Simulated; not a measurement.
Results of a calculation; reference values are marked as such.
Ionisation of the astatine ion At3+, [Hg] 6p2, to [Hg] 6p1 as the strength of local exchange is varied. Level of theory: scalar-relativistic Kohn-Sham, Slater X-alpha exchange (alpha = 2/3 is LDA exchange), no correlation, spin-polarised, spherical densities, point nucleus; open shells are filled with parallel spins first (spin-orbit coupling, left out, can overturn this in heavy ions) (a radial shooting solver on a logarithmic mesh with Libxc functionals).

alpha  E(At3+) (hartree)  exchange (hartree)  IE (eV)  -e of the level emptied (eV)  <r> of it (bohr)
0.624        -22819.9938           -364.0954   36.305                   31.618 (6p)             2.283
0.638        -22828.2185           -372.3983   36.509                   31.820 (6p)             2.278
0.667        -22845.2648           -389.6159   36.932                   32.240 (6p)             2.267
0.714        -22872.9185           -417.5739   37.622                   32.926 (6p)             2.249
0.959        -23017.6122           -564.3841   41.324                   36.615 (6p)             2.163
0.964        -23020.5745           -567.3990   41.401                   36.693 (6p)             2.162

NIST Atomic Spectra Database: 39.650 eV (semi-empirical). The Delta-SCF value meets it near alpha = 0.85. Open shells are spherical and high-spin; term and fine-structure splittings are not resolved. Spin-orbit splitting is averaged out at the scalar-relativistic level.

Cost: 12 timed runs behind this took 0.29 to 0.31 s of wall time each (median 0.3 s), on one thread (processor not recorded).
